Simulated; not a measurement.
Computed with an electronic-structure code on PBE0-D4/def2-TZVP structures; ΔE is electronic, products minus reactants. CBS: MP2 limit from def2 TZ/QZ plus the TZ coupled-cluster correction, frozen cores. This one scheme is used for every species. One conformer a species, not always the lowest.

Consider the ligand exchange at a B–C bond: `N=CB[SiH3]` + CH₃OH → `COB[SiH3]` + `C=N`.

`N=CB[SiH3]`:

Z-matrix (Å, degrees):
```
Si
B 1 2.019
H 1 1.492 2 109.3
H 1 1.489 2 114.1 3 121.4
H 1 1.490 2 108.7 3 -117.5
C 2 1.556 1 122.3 3 -127.4
H 2 1.195 1 118.8 3 55.9
N 6 1.276 2 116.1 1 -124.8
H 6 1.101 2 121.4 1 47.3
H 8 1.022 6 111.7 2 170.1
```

CH₃OH:

Z-matrix (Å, degrees):
```
C
O 1 1.409
H 1 1.097 2 112.4
H 1 1.090 2 107.0 3 -118.5
H 1 1.097 2 112.4 3 123.0
H 2 0.959 1 108.5 3 -61.6
```

`COB[SiH3]`:

```xyz
11

C    -0.158   -1.567    1.435
O     0.297   -0.774    0.353
B    -0.306    0.368   -0.007
Si    0.431    1.420   -1.573
H     0.648   -1.660    2.164
H    -0.408   -2.561    1.059
H    -1.036   -1.120    1.908
H    -1.275    0.736    0.614
H    -0.613    1.551   -2.631
H     0.781    2.803   -1.138
H     1.640    0.803   -2.185
```

`C=N`:

```xyz
5

C     0.233    0.307   -0.063
N    -0.847   -0.219    0.320
H     1.091   -0.245   -0.466
H     0.343    1.391    0.003
H    -0.820   -1.233    0.206
```

```tsv
species	CCSD(T)/CBS(def2) energy (Eh)
`N=CB[SiH3]`	-410.16748
CH₃OH	-115.61712
`COB[SiH3]`	-431.31805
`C=N`	-94.52360
```

**Question.** Work out ΔE.

**Answer.** ΔE = (-431.31805) + (-94.52360) − (-410.16748) − (-115.61712) = -0.05705 Eh = -35.8 kcal/mol.

Largest T1 diagnostic among the species: 0.014.

Leaving LDA and LC-ωPBE aside and taking each functional with its dispersion term where it has one, the values, not all of them listed here, spread over 3.0 kcal/mol, from CAM-B3LYP-D4 to revPBE-D4. LDA lies −1.9 kcal/mol from PBE without D4. At CCSD(T), def2-SVP lies −4.5 kcal/mol from the extrapolated value and def2-TZVPP −0.7 kcal/mol.

Wall times of runs on species here (5 to 11 atoms): revPBE-D4/def2-TZVPP single point (4 runs), 1.1 to 4.4 s each; CCSD(T)/def2-SVP single point (4 runs), 0.55 to 8 s each; CAM-B3LYP-D4/def2-TZVPP single point (4 runs), 1.2 to 7 s each; B3LYP-D4/def2-TZVPP single point (4 runs), 0.95 to 8.5 s each; PBE0-D4/def2-TZVP relaxation (4 runs), 6 s to 2.4 min each; CCSD(T)/def2-TZVPP single point (4 runs), 2.5 s to 3.2 min each. They ran on 2 threads of Arm Neoverse N1 or Intel Xeon Platinum 8488C (where recorded). Some hosts were shared, and the program was a development build.
